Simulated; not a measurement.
Reactions of BGeH9Si2 (`[SiH3][SiH2][BH][GeH3]`).

Program: an electronic-structure code. Geometries: PBE0-D4/def2-TZVP. ΔE: electronic, gas phase. CBS: MP2 limit from def2 TZ/QZ plus the TZ coupled-cluster correction, frozen cores. This one scheme is used for every species. Functionals use def2-TZVPP. B3LYP here is the variant with VWN-RPA as its local correlation; programs differ in this. def2 core potentials past Kr. For Ge, In outer-core shells are correlated without core-valence functions, which leaves a few kJ/mol of doubt a bond. Scalar relativity is left out up to krypton. Each species was taken in one conformer, which may not be the lowest.

```json
{"reaction": "`[SiH3][SiH2][BH][GeH3]` + CH₃NH₂ → `N[SiH2][SiH3]` + `C[BH][GeH3]`", "CCSD(T)/CBS(def2) (kJ/mol)": "-130"}
{"reaction": "`[SiH3][SiH2][BH][GeH3]` + `[SiH3]N[SiH2]Cl` → `Cl[SiH2][NH][GeH3]` + `[SiH3]B[SiH2][SiH3]`", "CCSD(T)/CBS(def2) (kJ/mol)": "55"}
{"reaction": "`[SiH3][SiH2][BH][GeH3]` + H₂ → `B[SiH2][SiH3]` + GeH₄", "CCSD(T)/CBS(def2) (kJ/mol)": "-14"}
{"reaction": "`[SiH3][SiH2][BH][GeH3]` + `CCS` → `[SiH3][SiH2]S` + `CC[BH][GeH3]`", "CCSD(T)/CBS(def2) (kJ/mol)": "-107"}
{"reaction": "`[SiH3][SiH2][BH][GeH3]` + `[NH2][In]([Cl])[Cl]` → `NB[SiH2][SiH3]` + `[Cl][In]([Cl])[GeH3]`", "CCSD(T)/CBS(def2) (kJ/mol)": "-201"}
{"reaction": "`[SiH3][SiH2][BH][GeH3]` + `N[SiH3]` → `[SiH3][NH][GeH3]` + `B[SiH2][SiH3]`", "CCSD(T)/CBS(def2) (kJ/mol)": "?"}
{"reaction": "`[SiH3][SiH2][BH][GeH3]` + `C#C[SiH2]S` → `[SiH3][SiH2]BS` + `C#C[SiH2][GeH3]`", "CCSD(T)/CBS(def2) (kJ/mol)": "?"}
```

Q: Fill in the missing values. (An estimate is asked.)

A: the program gave: `[SiH3][SiH2][BH][GeH3]` + `N[SiH3]` → `[SiH3][NH][GeH3]` + `B[SiH2][SiH3]`: -4.0 kJ/mol; `[SiH3][SiH2][BH][GeH3]` + `C#C[SiH2]S` → `[SiH3][SiH2]BS` + `C#C[SiH2][GeH3]`: -67.2 kJ/mol.

Largest T1 diagnostic: 0.016, for `[SiH3][SiH2]BS`.

Wall-clock times of runs on species here (2 to 13 atoms): PBE0-D4/def2-TZVPP single point (21 runs), 0.05 to 7.5 s each on 2 to 4 threads; PBE0-D4/def2-TZVP relaxation (21 runs), 0.15 to 78 s each on 2 to 4 threads; CCSD(T)/def2-TZVPP single point (21 runs), 0.1 s to 5.5 min each on 2 to 4 threads, plus one NVIDIA H100 GPU for one of the runs; PBE0-D4/def2-TZVP vibrational analysis (15 runs), 0.15 s to 2.7 min each on 2 to 4 threads. They ran on various Arm Neoverse and Intel Xeon processors (where recorded). Some hosts and some GPUs were shared, so the times are rough. The program was a development build.
